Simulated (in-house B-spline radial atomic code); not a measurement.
## Binding energies in Pu III (Pu2+)

NIST's tabulated ground configuration is [Rn] 5f6; each binding energy is the energy of the ion with one electron taken from that subshell, relaxed, less that of the parent. All numbers are computed (Dirac-Kohn-Sham LDA VWN5, spherical fractional occupations; Fermi nucleus of rms radius 5.8948 fm) with a B-spline radial code for spherical atoms, not measured. Energies include first-order Breit, QED and recoil terms.

| subshell | X-ray name | binding energy (eV) | -ε (eV) | relaxation (eV) |
| --- | --- | --- | --- | --- |
| 1s | K | 121884 | 121793.7 | -797.2 |
| 2s | L1 | 22990.3 | 22946.3 | -153.1 |
| 2p1/2 | L2 | 22271.5 | 22176.8 | -202.0 |
| 2p3/2 | L3 | 18014.7 | 17920.4 | -154.1 |
| 3s | M1 | 5863 | 5840.9 | -45.6 |
| 3p1/2 | M2 | 5510.5 | 5483.4 | -49.9 |
| 3p3/2 | M3 | 4527.3 | 4497.3 | -42.1 |
| 3d3/2 | M4 | 3965.5 | 3922.6 | -51.3 |
| 3d5/2 | M5 | 3767.7 | 3724.7 | -48.8 |
| 4s | N1 | 1528.4 | 1514.3 | -19.9 |
| 4p1/2 | N2 | 1365.5 | 1350.9 | -20.0 |
| 4p3/2 | N3 | 1106.2 | 1090.8 | -17.9 |
| 4d3/2 | N4 | 845.1 | 828.3 | -18.1 |
| 4d5/2 | N5 | 797.7 | 780.8 | -17.6 |
| 4f5/2 | N6 | 453.7 | 435.1 | -18.4 |
| 4f7/2 | N7 | 441.1 | 422.5 | -18.2 |
| 5s | O1 | 357 | 348.4 | -9.9 |
| 5p1/2 | O2 | 292 | 283.6 | -9.7 |
| 5p3/2 | O3 | 228.4 | 220.0 | -8.9 |
| 5d3/2 | O4 | 132.6 | 124.4 | -8.3 |
| 5d5/2 | O5 | 123.1 | 115.0 | -8.1 |
| 6s | P1 | 68.36 | 62.31 | -6.31 |
| 6p1/2 | P2 | 49.33 | 43.57 | -5.95 |
| 6p3/2 | P3 | 38.95 | 33.55 | -5.46 |
| 5f | - | 21.79 | 15.32 | -6.37 |

Relaxation = -ε minus the binding energy without Breit, QED and recoil terms. With a density functional, K lines can miss by some tenths of a per cent, more in light atoms. For a density functional the relaxation so defined is negative, because -ε of a Kohn-Sham level is smaller than the binding energy.

Emission lines follow as differences of binding energies, with λ = 12398.42 eV·Å / E:

```
 line          holes  energy (eV)  wavelength (Å)
 K-L3     1s → 2p3/2     103869.8         0.11937
 K-L2     1s → 2p1/2      99613.0         0.12447
 K-M3     1s → 3p3/2     117357.2         0.10565
L3-M5  2p3/2 → 3d5/2      14247.0         0.87025
L2-M4  2p1/2 → 3d3/2      18306.0         0.67729
L1-M3     2s → 3p3/2      18463.0         0.67153
L3-M1     2p3/2 → 3s      12151.7          1.0203
L2-N4  2p1/2 → 4d3/2      21426.4         0.57865
M5-N7  3d5/2 → 4f7/2       3326.6          3.7271
M4-N6  3d3/2 → 4f5/2       3511.8          3.5305
```

Task: What screening constant σ does Moseley's law, E = (3/4)·13.6057 eV·(Z - σ)², need for K-L3?

Result: σ = -6.89.

Moseley's non-relativistic formula needs a falling, then negative, screening constant for heavy elements, because relativity binds the 1s electron more strongly than the formula allows.

Task: What does it cost to remove both a 4f7/2 and a 6p1/2 electron?

Result: 504.22 eV, which is 13.77 eV more than the two single binding energies together.

Task: What does it cost to remove both a 4p3/2 and a 5d5/2 electron?

Result: 1249.3 eV, which is 20 eV more than the two single binding energies together.

Task: What does it cost to remove both a 4d5/2 and a 4d3/2 electron?

Result: 1680.2 eV, which is 37.42 eV more than the two single binding energies together.

Run times: 39 timed runs behind this took 0.99 to 1.3 s of wall time each (median 1 s), on one thread (processor not recorded).
